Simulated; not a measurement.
Species: Md LXXII. Configuration: [Ar] 3d10 4s2.

All-electron calculation, scalar-relativistic Kohn-Sham, SCAN, spin-polarised, spherical densities, finite nucleus; meta-GGA in the generalised Kohn-Sham scheme; Fermi nuclear charge, rms radius 5.89 fm (estimated from 0.836 A^(1/3) + 0.57 fm). Program: a radial shooting solver on a logarithmic mesh with Libxc functionals.

Energy parts (Ry):
total: -61711.8572
kinetic: 77788.7432
electron-nucleus: -147505.8976
Hartree: 8744.5017
exchange-correlation: -739.2045

Orbitals (lengths in bohr, moments of r in powers of bohr):
1s: occ. 2; eigenvalue (Ry) -11115.82; <r^4> 1.170e-07; <r^2> 0.0001987
2s: occ. 2; eigenvalue (Ry) -2442.314; <r^4> 0.00001507; <r^2> 0.002915
2p: occ. 6; eigenvalue (Ry) -2024.079; <r^4> 0.00001523; <r^2> 0.002755
3s: occ. 2; eigenvalue (Ry) -878.0105; <r^4> 0.0004918; <r^2> 0.01813
3p: occ. 6; eigenvalue (Ry) -762.0489; <r^4> 0.0006135; <r^2> 0.01995
3d: occ. 10; eigenvalue (Ry) -679.6520; <r^4> 0.0004608; <r^2> 0.01651
4s: occ. 2; eigenvalue (Ry) -435.5937; <r^4> 0.006609; <r^2> 0.06911

The highest occupied level is 4s at -5926.6 eV. The density falls to 0.001 e/bohr^3 at r = 0.62 bohr. For comparison, the ionisation energy in NIST's Atomic Spectra Database is 5930 eV (theoretical). In exact Kohn-Sham theory the highest level is minus the ionisation energy, but local and semilocal functionals leave it too shallow, through self-interaction and a potential that decays too fast; potentials with the right tail come closer.

Beside tabulated values, note that scalar-relativistic runs lack spin-orbit coupling.

The calculation behind this needed 0.29 s on one thread (processor not recorded).
